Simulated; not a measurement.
Reaction (formal exchange of groups at the Al–C bond): `C=[CH][AlH][Cl]` + SiH₄ → `[SiH3][AlH][Cl]` + `C=C`

Program: an electronic-structure code. Geometries: PBE0-D4/def2-TZVP. ΔE: electronic, gas phase. CBS: MP2 limit from def2 TZ/QZ plus the TZ coupled-cluster correction, frozen cores. This one scheme is used for every species. Functionals use def2-TZVPP. HSE06 is defined as in plane-wave codes. One conformer a species, not always the lowest.

```csv
level,ΔE (kJ/mol)
revPBE-D4,-1.6
r2SCAN0-D4,5.2
ωB97X-V,6.4
PBE-QIDH,5.0
revPBE,-7.7
r2SCAN0,4.7
HSE06,-3.7
CCSD/def2-TZVPP,7.5
```

**Question.** What does CCSD(T)/CBS give? (Best estimate.)

**Answer.** The program gave: +6.8 kJ/mol. The listed levels differ from it by -8.4, -1.6, -0.4, -1.8, -14.5, -2.1, -10.5, 0.7 kJ/mol.

Largest T1 diagnostic among the species: 0.011.

Leaving LDA and LC-ωPBE aside and taking each functional with its dispersion term where it has one, the values, not all of them listed here, spread over 17.6 kJ/mol, from PBE-D4 to ωB97M-V. LDA lies +3.3 kJ/mol from PBE without D4. From BLYP to BHLYP (50 % exact exchange), in def2-TZVPP and without D4, ΔE moves by +5.4 kJ/mol.

CCSD(T)/CBS has its own doubt, a few kJ/mol and more with outer-core shells, so smaller differences from it don't rank the levels.

Wall-clock times of runs on species here (5 to 8 atoms): LC-wPBE/def2-TZVPP single point, 0.65 s; PBE0-D4/def2-TZVP vibrational analysis (4 runs), 9 s to 2.1 min each. They ran on 2 threads of AMD EPYC 7R13 (where recorded). Some hosts were shared, so the times are rough. The program was a development build.
